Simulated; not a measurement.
Computed with an electronic-structure code on PBE0-D4/def2-TZVP structures; ΔE is electronic, products minus reactants. CCSD(T)/CBS is the MP2 limit (def2-TZVPP, def2-QZVPP) plus CCSD(T) − MP2 in def2-TZVPP, frozen cores. Functionals use def2-TZVPP. Scalar relativity is left out up to krypton. Each species was taken in one conformer, which may not be the lowest.

`C[B](C)[ZnH]` + `OC(F)F` → `FC(F)[O][ZnH]` + `CBC`  (cleavage of the Zn–B bond)

`C[B](C)[ZnH]`:

```xyz
11

C     0.076   -0.123   -1.486
B    -0.152   -0.078    0.063
C     1.094   -0.052    1.012
Zn   -2.090    0.125    0.849
H    -0.714   -0.613   -2.061
H     0.046    0.932   -1.809
H     1.049   -0.518   -1.795
H     1.264    1.013    1.238
H     2.020   -0.432    0.566
H     0.943   -0.522    1.987
H    -3.537    0.267    1.435
```

`OC(F)F`:

```xyz
6

O    -0.088   -0.569   -0.924
C    -0.175    0.004    0.291
F    -0.346    1.345    0.195
F     0.965   -0.170    1.003
H     0.656   -0.179   -1.400
H    -1.013   -0.431    0.837
```

`FC(F)[O][ZnH]`:

Cartesian coordinates in Å:
```
F 0.817 0.906 1.137
C 0.275 0.953 -0.127
F -1.055 1.240 0.086
O 0.427 -0.188 -0.762
Zn -0.312 -1.695 -0.073
H 0.721 1.805 -0.649
H -0.874 -3.020 0.388
```

`CBC`:

Cartesian coordinates in Å:
```
C 1.030 0.393 -0.833
B 0.307 -0.028 0.481
C -1.209 -0.378 0.552
H 1.583 -0.501 -1.164
H 1.793 1.161 -0.688
H 0.368 0.677 -1.655
H 0.954 -0.083 1.495
H -1.443 -1.184 1.252
H -1.685 -0.572 -0.412
H -1.697 0.516 0.973
```

CCSD(T)/CBS gives -26.6 kcal/mol.

**Question.** Another level gave -23.0 kcal/mol. Which?
A. BLYP-D4/def2-TZVPP
B. revPBE/def2-TZVPP
C. CAM-B3LYP/def2-TZVPP
D. r2SCANh-D4/def2-TZVPP

**Answer.** B. revPBE -23.0, BLYP-D4 -25.5, r2SCANh-D4 -26.5, CAM-B3LYP -27.8 kcal/mol.

Largest T1 diagnostic among the species: 0.015.

In def2-TZVPP, CCSD(T) changes the Hartree–Fock value by +4.9 kcal/mol (the triples alone add +0.6 kcal/mol) and MP2 changes it by +4.3 kcal/mol. From BLYP to BHLYP (50 % exact exchange), in def2-TZVPP and without D4, ΔE moves by −2.5 kcal/mol.

CCSD(T)/CBS has its own doubt, a few kJ/mol, so smaller differences from it don't rank the levels.

Wall times of runs on species here (6 to 11 atoms): BLYP-D4/def2-TZVPP single point (4 runs), 1.3 to 2.9 s each on 2 to 4 threads; PBE0-D4/def2-TZVPP single point (4 runs), 1.4 to 4.7 s each on 2 to 4 threads; r2SCANh-D4/def2-TZVPP single point (4 runs), 2.2 to 7.5 s each on 2 to 4 threads; PBE0-D4/def2-TZVP relaxation (4 runs), 12 to 49 s each on 2 to 4 threads; CCSD(T)/def2-TZVPP single point (2 runs), 18 to 39 s each on 2 threads; PBE0-D4/def2-TZVP vibrational analysis (4 runs), 39 s to 2.5 min each on 2 to 4 threads. They ran on Arm Neoverse N1 or Arm Neoverse V2 (where recorded). Some hosts were shared, and the program was a development build.
